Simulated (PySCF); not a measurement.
These 3 structures share the formula C6H14S. Computed with PySCF 2.14.0, PBE0-D3(BJ)/def2-SVP geometry optimisation, gas phase. One conformer each; no zero-point energy, no entropy. No frequencies were run at this level. Point groups hold within 0.08 Å.

Question: Order them by energy at this level, lowest first, and give relative energies in kJ/mol.
A. `[CH3:1][CH2:2][S:3][C:4]([CH3:5])([CH3:6])[CH3:7]` with C1–C2–S3–C4 179° (tert-butyl ethyl sulfide)
B. `[CH3:1][S:2][C@H:3]([CH3:4])[CH:5]([CH3:6])[CH3:7]` with C1–S2–C3–C4 67°, S2–C3–C5–C6 -55°
C. `[CH3:1][CH2:2][S:3][C@H:4]([CH3:5])[CH2:6][CH3:7]` with C1–C2–S3–C4 -77°, C2–S3–C4–C5 -82°, S3–C4–C6–C7 -68° (2-(ethylthio)butane)

Answer: A (0.0), C (2.2), B (6.9).

Neighbours about 10 kJ/mol apart or less (CCSC(C)(C)C and CCS[C@H](C)CC; CCS[C@H](C)CC and CS[C@H](C)C(C)C) can change places with a better method, another conformer or zero-point energy.

```csv
SMILES,E (Eh),E rel (kJ/mol),dipole (D),point group,"A, B, C (MHz)"
CCSC(C)(C)C,-634.55745,0.0,1.52,–,"3679, 1256, 1197"
CCS[C@H](C)CC,-634.55660,2.2,1.54,C1,"2651, 1403, 1153"
CS[C@H](C)C(C)C,-634.55482,6.9,1.60,C1,"2875, 1507, 1224"
```

Question: As an exercise, what shares would exp(−E/RT) give at 2000 K from these electronic energies alone (no entropy, no degeneracies)?

Answer: RT = 16.629 kJ/mol: CCSC(C)(C)C 39.5 %, CCS[C@H](C)CC 34.5 %, CS[C@H](C)C(C)C 26.0 %.

Time and hardware: 3 timed runs behind this (PBE0-D3(BJ)/def2-SVP geometry optimisation; inputs of 21 atoms) took 59 to 80 s of wall time each, on one thread of Arm Neoverse V1 (where recorded). Some hosts were shared with other jobs, which can slow a run.
